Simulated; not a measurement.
Harmonic frequencies (cm⁻¹) at PBE0-D4/def2-TZVP from the program: 129, 265, 349, 391, 403, 508, 549, 596, 637, 682, 713, 794, 932, 948, 987, 1046, 1177, 1237, 1422, 1442, 1894, 2176, 2194, 3023, 3040, 3089, 3100.

(1) Which molecule is it?
A. `[AlH2][CH]1C[SiH2]1`
B. `C[O][GeH]([F])[AlH2]`
C. `[CH2]1C[SiH2][AlH]1`
D. `C[CH]1[AlH][SiH2]1`

## Answers

(1) C.

Wall-clock times of runs on species here: PBE0-D4/def2-TZVP vibrational analysis (4 runs), 2.1 to 3.7 min each. They ran on 2 to 4 threads of various AMD EPYC, Arm Neoverse and Intel Xeon processors. Shared hosts; development build.
